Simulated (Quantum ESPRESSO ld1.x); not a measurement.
All-electron atom: Am XXXVII in [Kr] 4d10 4f13.

All-electron calculation, scalar-relativistic Kohn-Sham, LDA (Slater exchange, VWN5 correlation), spin-polarised, spherical densities, point nucleus; open shells are filled with parallel spins first. Program: ld1.x of Quantum ESPRESSO 7.5.

Energy parts (eV):
| part | energy |
|---|---|
| total | -808801.6 |
| kinetic | 969172.2 |
| electron-nucleus | -1990622.0 |
| Hartree | 224572.6 |
| exchange-correlation | -11924.3 |

Orbitals (lengths in bohr, moments of r in powers of bohr; <r^-3> diverges for s and p1/2; r(90%) holds 90 % of the orbital's charge):
\begin{tabular}{lrrrr}
orbital & occ. & eigenvalue (eV) & r(90%) & <r^-3> \\ \hline
1s down & 1 & -126788 & 0.0242 & - \\
1s up & 1 & -126788 & 0.0242 & - \\
2s up & 1 & -24970.0 & 0.0853 & - \\
2s down & 1 & -24969.9 & 0.0853 & - \\
2p up & 3 & -20705.0 & 0.0840 & 54580 \\
2p down & 3 & -20704.9 & 0.0840 & 54580 \\
3s up & 1 & -7232.10 & 0.207 & - \\
3s down & 1 & -7230.76 & 0.207 & - \\
3p up & 3 & -6056.70 & 0.218 & 13470 \\
3p down & 3 & -6055.28 & 0.218 & 13480 \\
3d up & 5 & -5096.00 & 0.205 & 1454 \\
3d down & 5 & -5094.87 & 0.205 & 1455 \\
4s up & 1 & -2692.25 & 0.428 & - \\
4s down & 1 & -2690.34 & 0.428 & - \\
4p up & 3 & -2301.22 & 0.463 & 3761 \\
4p down & 3 & -2299.44 & 0.464 & 3758 \\
4d up & 5 & -1931.22 & 0.484 & 379.8 \\
4d down & 5 & -1929.48 & 0.485 & 379.5 \\
4f up & 7 & -1552.10 & 0.479 & 89.13 \\
4f down & 6 & -1550.13 & 0.479 & 89.07 \\
\end{tabular}

The highest occupied level is 4f down at -1550.1 eV. For comparison, the ionisation energy in NIST's Atomic Spectra Database is 1490 eV (theoretical). In exact Kohn-Sham theory the highest level is minus the ionisation energy; the functional's error, spin-orbit coupling or QED terms that a run lacks, the filling of open shells and the uncertainty of a tabulated value can all part the two. Spin moment in Bohr magnetons: 1. Summed over all electrons, <r^2> = 4.068 bohr^2, which gives a Langevin (diamagnetic) susceptibility term of -3.22 x 10^-6 cm^3/mol.

Beside tabulated values, note that scalar-relativistic runs lack spin-orbit coupling.

Time and hardware: the calculation behind this needed 0.87 s on one thread (processor not recorded).
